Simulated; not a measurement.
C3H12AlAs, singlet, at the geometry of the source list; SC-NEVPT2/STO-3G, CASSCF(2,4).

The input:
Input:
```yaml
crystal:
  periodic: [false, false, false]
  atoms:
    - {symbol: Al, position_ang: [-0.53440000, 0.39260000, 0.51000000]}
    - {symbol: C, position_ang: [0.12420000, 2.17510000, -0.10290000]}
    - {symbol: H, position_ang: [0.94390000, 2.08900000, -0.82880000]}
    - {symbol: H, position_ang: [0.50870000, 2.79000000, 0.71890000]}
    - {symbol: H, position_ang: [-0.65550000, 2.76890000, -0.59270000]}
    - {symbol: C, position_ang: [0.25220000, -0.46430000, 2.13490000]}
    - {symbol: H, position_ang: [0.64450000, 0.25950000, 2.85650000]}
    - {symbol: H, position_ang: [1.09220000, -1.12260000, 1.87470000]}
    - {symbol: H, position_ang: [-0.46540000, -1.08700000, 2.67960000]}
    - {symbol: C, position_ang: [-2.08050000, -0.46000000, -0.42500000]}
    - {symbol: H, position_ang: [-2.86320000, 0.26300000, -0.68230000]}
    - {symbol: H, position_ang: [-2.56470000, -1.23730000, 0.17690000]}
    - {symbol: H, position_ang: [-1.78630000, -0.93930000, -1.36960000]}
    - {symbol: As, position_ang: [1.46150000, -1.03840000, -1.31200000]}
    - {symbol: H, position_ang: [2.05930000, -0.45810000, -2.55630000]}
    - {symbol: H, position_ang: [1.08260000, -2.26050000, -2.08850000]}
    - {symbol: H, position_ang: [2.78100000, -1.67040000, -0.99350000]}
basis:
  gaussian:
    orbitals: STO-3G
magnetization: {spin_polarized: false}
correlation: {method: sc_nevpt2, electrons: all, active_space: {window: {electrons: 2, orbitals: 4}}}
```

Output, abridged:

```
Functional definition: HF
649 factors; integrals over basis functions are off by at most 5.4e-5 eV
mean field evaluation 1: about -69865.3202 eV, gradient 1.6e1 eV
mean field evaluation 2: about -69865.4434 eV, gradient 1.6e1 eV
mean field evaluation 4: about -69866.5075 eV, gradient 9.3e-1 eV
mean field evaluation 8: about -69866.5100 eV, gradient 1.4e-6 eV
mean field -69866.51004437 eV, -2567.5468869093 hartree, gradient 6.2e-7 eV, S^2 0.000000; 0 other end points of the search recorded, 0 dependent functions left out
reference -69866.51004437 eV, -2567.5468869093 hartree; 38, 38 occupied and 16, 16 virtual orbitals, 649 factors
state -69866.98209732 eV, -2567.5642345350 hartree
state -69866.98209732 eV, -2567.5642345350 hartree; corrected -69872.94352939 eV, -2567.7833131229 hartree
state -69866.88720189 eV, -2567.5607471925 hartree
state -69866.88720189 eV, -2567.5607471925 hartree; corrected -69872.97250884 eV, -2567.7843780979 hartree
state -69866.88720189 eV, -2567.5607471925 hartree; corrected -69872.97250884 eV, -2567.7843780979 hartree
the orbitals are reached from a further start. From the first start the search ends at -69866.98208275 eV, -2567.5642339997 hartree
WARN: the results are in doubt because another end's mean lies 0.095 eV lower, and its corrected mean 0.029 eV higher
Total energy: -69872.97250884 eV, -2567.7843780979 hartree
In doubt: another end's mean lies 0.095 eV lower, and its corrected mean 0.029 eV higher
```
